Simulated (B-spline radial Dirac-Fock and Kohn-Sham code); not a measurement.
Total and shell-resolved photoionisation of Np

System: neutral neptunium, [Rn] 5f4 6d1 7s2.

The computed values come from an atomic code on a B-spline grid: the independent-particle Dirac-Slater model, thresholds from Dirac-Fock.

Computed thresholds (eV): K 118669.8, L1 22438.7, L2 21606.5, L3 17615.4, M1 5754.1, M2 5378.2, M3 4448.0, M4 3858.1, M5 3672.9, N1 1514.2, N2 1343.7, N3 1097.8, N4 826.0, N5 780.9, N6 421.5, N7 410.1, O1 349.3, O2 280.5, O3 222.4, O4 118.6, O5 109.9, O6 7.44, O7 6.54, P1 57.48, P2 35.42, P3 25.53, P4 4.66, P5 4.39, Q1 5.33.

```
photon energy (eV)  total (b)  K (%)  L (%)  M (%)  N (%)  O (%)  P (%)  Q (%)  tabulated (b)
             21.22  7.368e+06      –      –      –      –   45.5   51.3    3.2              –
             40.81  1.805e+07      –      –      –      –   51.0   48.7    0.2              –
                80  7.375e+06      –      –      –      –   82.8   17.1    0.2              –
               100  3.920e+06      –      –      –      –   82.2   17.6    0.2              –
               150  3.494e+06      –      –      –      –   92.0    7.8    0.2              –
               200     885300      –      –      –      –   81.3   18.2    0.5              –
               300     774300      –      –      –      –   88.3   11.3    0.3              –
               400     687200      –      –      –      –   91.0    8.7    0.3              –
               600  4.464e+06      –      –      –   88.4   10.8    0.8    0.0              –
               800  3.609e+06      –      –      –   89.3   10.0    0.7    0.0              –
              1000  2.723e+06      –      –      –   89.3   10.0    0.7    0.0      2.730e+06
            1253.6  1.930e+06      –      –      –   89.1   10.2    0.7    0.0      1.916e+06
            1486.9  1.400e+06      –      –      –   88.5   10.8    0.7    0.0              –
              2000     774400      –      –      –   87.4   11.7    0.8    0.0         767000
            2984.4     320600      –      –      –   85.5   13.4    1.0    0.0         317600
              4000     548100      –      –   70.1   25.2    4.3    0.4    0.0         543100
            5414.7     316000      –      –   74.8   20.9    3.9    0.4    0.0              –
              6000     256400      –      –   75.8   20.0    3.8    0.4    0.0         255200
            8047.8     124200      –      –   75.5   20.0    4.1    0.4    0.0         123300
            9251.7      87600      –      –   75.4   20.0    4.2    0.5    0.0          86930
             12000      45230      –      –   75.3   19.9    4.3    0.5    0.0          44880
             15000      25450      –      –   75.1   19.9    4.4    0.6    0.0          25380
           17479.3      17140      –      –   75.0   19.9    4.5    0.6    0.0          17080
           22162.9      30380      –   69.5   22.8    6.1    1.4    0.2    0.0          30510
             30000      16240      –   74.4   19.1    5.1    1.2    0.2    0.0          16310
             40000       7692      –   74.8   18.8    5.0    1.2    0.2    0.0           7709
           59318.2       2711      –   75.1   18.5    5.0    1.2    0.2    0.0           2716
             80000       1216      –   75.2   18.4    4.9    1.2    0.2    0.0           1218
            100000      666.2      –   75.3   18.3    4.9    1.2    0.2    0.0          667.5
            150000      963.3   76.8   17.4    4.2    1.1    0.3    0.1    0.0          973.0
            200000      461.6   77.6   16.9    4.1    1.1    0.3    0.1    0.0          466.9
```

Tabulated values: Elam, Ravel and Sieber (2002) photoabsorption table (xraylib 4.2).

Q: With what power of the photon energy does the total fall between 150000 and 200000 eV?

A: As E^-2.56. The non-relativistic Born limit for an s electron far above threshold is E^-3.5; near threshold and at relativistic energies the fall is slower.
